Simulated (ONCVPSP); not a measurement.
**Transferability test, ONCV potential for francium**

ONCVPSP 4.0.1 input, shortened (lines: element, Z, core and valence counts, functional; n l f; lmax; l rc ep ncon nbas qcut; lloc lpopt rc5 dvloc0; l nproj debl; icmod fcfact rcfact), LDA (Perdew-Zunger), scalar-relativistic:

```
  Fr 87.00   13    3        3      upf
    1    0    2.00
    2    0    2.00
    2    1    6.00
    3    0    2.00
    3    1    6.00
    3    2   10.00
    4    0    2.00
    4    1    6.00
    4    2   10.00
    4    3   14.00
    5    0    2.00
    5    1    6.00
    5    2   10.00
    6    0    2.00
    6    1    6.00
    7    0    1.00
    2
    0    2.40    0.00    4    7    5.10
    1    2.15    0.00    4    8    4.30
    2    2.20    0.20    4    8    5.10
    4    5    2.10    0.00
    0    2    2.40
    1    2    1.00
    2    2    3.00
    0    0.00    0.00
```

Energies are relative to the spin-unpolarised reference configuration 6s2 6p6 7s1; without spin polarisation the order of configurations can differ from experiment.

**Question.** Give the all-electron excitation energy and the error of the potential for: 6s2 6p6 7s0; 6s2 6p6 7s0.5; 6s2 6p6 7s0 7p1; 6s2 6p5 7s1.

**Answer.**

| valence configuration | charge | ΔE all-electron (eV) | error AE − PS (meV) |
| --- | --- | --- | --- |
| 6s2 6p6 7s0 | +1 | 4.193 | 0.0 |
| 6s2 6p6 7s0.5 | +0.5 | 1.627 | 0.0 |
| 6s2 6p6 7s0 7p1 | 0 | 1.731 | +0.4 |
| 6s2 6p5 7s1 | +1 | 16.448 | -6.4 |

Levels in the configuration 6s2 6p6 7s0 7p1:

```csv
level,all-electron (eV),pseudo (eV)
6s,-30.188,-30.189
6p,-13.781,-13.782
7p,-1.300,-1.300
```

Note: no bound ghost flagged; GHOST(+) flagged for s at 90.7 eV.

Timing: the ONCVPSP run behind this took 5.1 s (wall time) on one thread (processor not recorded).
